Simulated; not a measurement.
Reactions of C2H8B2O (`BBCOC`).

Computed with an electronic-structure code on PBE0-D4/def2-TZVP structures; ΔE is electronic, products minus reactants. CBS: MP2 limit from def2 TZ/QZ plus the TZ coupled-cluster correction, frozen cores. This one scheme is used for every species. Functionals use def2-TZVPP. def2 core potentials past Kr. For Ga, I outer-core shells are correlated without core-valence functions, which leaves a few kJ/mol of doubt a bond. Scalar relativity is left out up to krypton. Each species was taken in one conformer, which may not be the lowest.

```
                                                            reaction  PBE0-D4 (kJ/mol)  ωB97M-V (kJ/mol)  CCSD(T)/CBS(def2) (kJ/mol)
                             `BBCOC` + `CC(N)O` → `BNC(C)O` + `BCOC`              -155              -162                        -162
                         `BBCOC` + `N=C(F)S` → `B/N=C(/F)S` + `BCOC`              -120              -123                        -119
                      `BBCOC` + `[OH][GaH2]` → `B[O][GaH2]` + `BCOC`              -134              -144                        -141
                           `BBCOC` + `OC(F)Cl` → `BOC(F)Cl` + `BCOC`              -120              -132                        -133
                                       `BBCOC` + H₂O → `BBO` + `COC`              -119              -124                        -122
                                        `BBCOC` + HI → `COCI` + `BB`                29                33                          23
                                 `BBCOC` + `CCCl` → `BBCCCl` + `COC`                 0                 1                          -1
                                       `BBCOC` + NH₃ → `BN` + `BCOC`              -147              -156                        -152
`BBCOC` + `[CH3][Al]([CH3])[NH2]` → `B[NH][Al]([CH3])[CH3]` + `BCOC`              -134              -142                        -140
```

Largest T1 diagnostic: 0.016, for `B[O][GaH2]`.

Wall-clock times of runs on species here (2 to 14 atoms): PBE0-D4/def2-TZVPP single point (22 runs), 0.2 to 4 s each; B97M-V/def2-TZVPP single point (18 runs), 0.55 to 14 s each; wB97M-V/def2-TZVPP single point (22 runs), 0.55 to 16 s each; PBE0-D4/def2-TZVP relaxation (22 runs), 0.8 to 86 s each; CCSD(T)/def2-TZVPP single point (22 runs), 0.3 s to 4 min each; PBE0-D4/def2-TZVP vibrational analysis (18 runs), 0.8 s to 2.7 min each. They ran on 2 to 4 threads of various AMD EPYC and Arm Neoverse processors (where recorded). Some hosts were shared with other jobs. The program was a development build.
